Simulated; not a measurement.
Results of a calculation; reference values are marked as such.
Question: These are the eigenvalues of the occupied orbitals of an atom or ion with whole-number occupations (eV). Level of theory: Dirac Kohn-Sham, BLYP, spin-unpolarised, spherical densities, point nucleus (a radial shooting solver on a logarithmic mesh with Libxc functionals).

orbital  eigenvalue
1s1/2     -157796.2
2s1/2     -30955.91
2p1/2     -29933.59
2p3/2     -22721.48
3s1/2     -8104.899
3p1/2     -7646.493
3p3/2     -5931.794
3d3/2     -5254.894
3d5/2     -4937.455
4s1/2     -2207.282
4p1/2     -1994.862
4p3/2     -1521.225
4d3/2     -1199.769
4d5/2     -1118.119
4f5/2     -694.5933
4f7/2     -671.3938
5s1/2     -522.0481
5p1/2     -432.7680
5p3/2     -305.6891
5d3/2     -178.5628
5d5/2     -160.0741
6s1/2      -76.2304
6p1/2      -48.6903
6p3/2      -28.3067
5f5/2      -17.8768
5f7/2      -14.8994
7s1/2       -5.5498
6d3/2       -2.2738

Which element is it, and in what charge state? The configuration may be excited. Open shells, if any, fill j = l - 1/2 first.

Answer: Z = 104, rutherfordium, charge 0: Rf in [Rn] 5f14 6d2 7s2. The list shows which subshells hold electrons but not how many an open one holds; the 1s level, -5798.9 hartree, gives Z - s = 107.7 by -(Z - s)^2/2, which with screening and relativity narrows Z to a few neighbours, and the depths of the outer levels then fix element, charge and occupations together.

Timing: the run behind this needed 0.44 s on one thread (processor not recorded).
